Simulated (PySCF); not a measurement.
## 33S chemical shifts

- geometry: GFN2-xTB
- NMR shieldings at PBE0/pcSseg-1/GIAO
- run in PySCF
- no solvent, one conformer, no relativistic terms, equivalent nuclei averaged

Shieldings were converted by a linear fit to measured shifts: 33S (scatter 33.3 ppm rms vs sulfate, solution or neat liquid). Occasional misses reach two or three times the rms, and more in compound classes unlike the fitted ones.

Task: Give the 33S shifts of `CC(C)P1CCSCC1`, `C=C[C@@H]1[C@@H]([SiH3])[P@@H]1=S`, `CC[P@@](C)(=S)C1CCC1`, `C#CCSC(C)(C)[SiH3]`, `C#Cc1sc(C(=O)F)c(C)c1C`.

Result: 
```json
{"compound": "CC(C)P1CCSCC1", "environment": "sulfide sulfur", "δ (ppm)": "-292"}
{"compound": "C=C[C@@H]1[C@@H]([SiH3])[P@@H]1=S", "environment": "sulfur bonded to P", "δ (ppm)": "-643"}
{"compound": "CC[P@@](C)(=S)C1CCC1", "environment": "sulfur bonded to P", "δ (ppm)": "-610"}
{"compound": "C#CCSC(C)(C)[SiH3]", "environment": "sulfide sulfur", "δ (ppm)": "-201"}
{"compound": "C#Cc1sc(C(=O)F)c(C)c1C", "environment": "aromatic ring sulfur", "δ (ppm)": "-53"}
```

Task: Match the shifts 606, -205, -282, -505, -587, -643 ppm to `CCP1(=S)CCCCC1`, `C=P1(CC)CCSCC1`, `CC(=O)S[SiH3]`, `C=C[C@@H]1[C@@H]([SiH3])[P@@H]1=S`, `CO[C@@H]1[C@@H](CO)[Si@H]1SC`, `C#Cc1cnn(C)c1C(C)=S`.

Result: 606: C#Cc1cnn(C)c1C(C)=S (thione sulfur); -205: CC(=O)S[SiH3] (sulfur bonded to C, Si); -282: C=P1(CC)CCSCC1 (sulfide sulfur); -505: CO[C@@H]1[C@@H](CO)[Si@H]1SC (sulfur bonded to C, Si); -587: CCP1(=S)CCCCC1 (sulfur bonded to P); -643: C=C[C@@H]1[C@@H]([SiH3])[P@@H]1=S (sulfur bonded to P).

Timing: 11 timed runs behind this (PBE0/pcSseg-1 NMR shielding; inputs of 11 to 24 atoms) needed 11 s to 3.3 min of wall time each (median 73 s), on one thread of various Arm Neoverse and Intel Xeon processors (where recorded). Some hosts were shared, so the times are rough.
